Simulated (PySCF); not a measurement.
Ac⁷⁵⁺ (actinium, charge +75): Hartree-Fock from Schrödinger to Dirac-Coulomb-Breit

Occupied: 1s1/2, 2s1/2, 2p1/2, 2p3/2, 3s1/2, 3p1/2. Hartree-Fock calculated with PySCF 2.14 in an even-tempered Gaussian basis (16 s from 13 bohr⁻², ratio 2.7; 14 p from 15 bohr⁻², ratio 2.7), Gaussian nucleus throughout. NR is non-relativistic, sf-X2C the spin-free one-electron X2C Hamiltonian, X2C adds the bare one-electron spin-orbit term, X2C-SNSO screens it by Boettger's factors, DC is four-component Dirac-Coulomb, and the Gaunt and Breit terms are added at first order (total energies over the DC spinors, levels after relaxing the spinors in that mean field). QED terms are absent. Levels marked empty are virtual spinors of this ion; the basis has s and p functions only, so 3d, which can lie below the n = 4 levels, is absent.

| level (eV) | X2C | X2C-SNSO |
| --- | --- | --- |
| 1s1/2 | -114330.4 | -114334.3 |
| 2s1/2 | -26636.4 | -26637.8 |
| 2p1/2 | -26038.5 | -25965.9 |
| 2p3/2 | -22596.3 | -22615.8 |
| 3s1/2 | -10717.6 | -10718.1 |
| 3p1/2 | -10512.0 | -10493.0 |
| 3p3/2 (empty) | -9437.1 | -9442.5 |
| 4s1/2 (empty) | -5587.9 | -5588.0 |

Q: Where do the four-component calculations put these levels?

A: 1s1/2: DC -114496.7, DC+Gaunt -114037.9, DC+Breit -114068.5; 2s1/2: DC -26664.2, DC+Gaunt -26609.8, DC+Breit -26614.4; 2p1/2: DC -25988.4, DC+Gaunt -25897.2, DC+Breit -25905.5; 2p3/2: DC -22632.7, DC+Gaunt -22577.7, DC+Breit -22585.8; 3s1/2: DC -10724.6, DC+Gaunt -10710.6, DC+Breit -10712.3; 3p1/2: DC -10499.1, DC+Gaunt -10475.5, DC+Breit -10478.3; 3p3/2 (empty): DC -9446.3, DC+Gaunt -9432.3, DC+Breit -9435.1; 4s1/2 (empty): DC -5590.3, DC+Gaunt -5585.2, DC+Breit -5586.0 (eV).

```tsv
Hamiltonian	E (hartree)	E − E(DC) (hartree)	CPU seconds
X2C	-18404.0939	7.9827	0.25
X2C-SNSO	-18399.9433	12.1334	0.25
DC	-18412.0767	0.0000	11
DC+Gaunt	-18382.8847	29.1920	18
DC+Breit	-18385.4454	26.6312	50
```

Weight of the small component: 1s1/2 0.118, 2s1/2 0.0282, 2p1/2 0.0282, 2p3/2 0.0243, 3s1/2 0.0110, 3p1/2 0.0109, 3p3/2 0.00981, 4s1/2 0.00524.

Koopmans' value for the highest occupied level at DC+Breit: 10478.3 eV, against an ionisation energy of 10480 ± 100 eV (theoretical estimate listed by NIST; NIST Atomic Spectra Database, ionization energies); the former lacks relaxation, correlation, QED and recoil.

The whole ladder took 82 s of wall time on 1 thread of Neoverse-V1 (shared host), launched as `OMP_NUM_THREADS=1 python relrun2.py TASK.json OUT` (a driver that calls PySCF for each Hamiltonian).

Dirac-Coulomb iterations, started from the X2C spinors:

```
with_ssss True, with_gaunt False, with_breit False
light speed = 137.03599967994
init E= -18220.9115138893
cycle= 1 E= -18412.0702842671  delta_E= -191  |g|=  6.2  |ddm|= 0.307
cycle= 2 E= -18412.0766609318  delta_E= -0.00638  |g|= 0.0828  |ddm|= 0.019
cycle= 3 E= -18412.0766662657  delta_E= -5.33e-06  |g|= 0.00214  |ddm|= 0.000829
cycle= 4 E= -18412.0766662696  delta_E= -3.92e-09  |g|= 1.32e-05  |ddm|= 1.84e-05
```
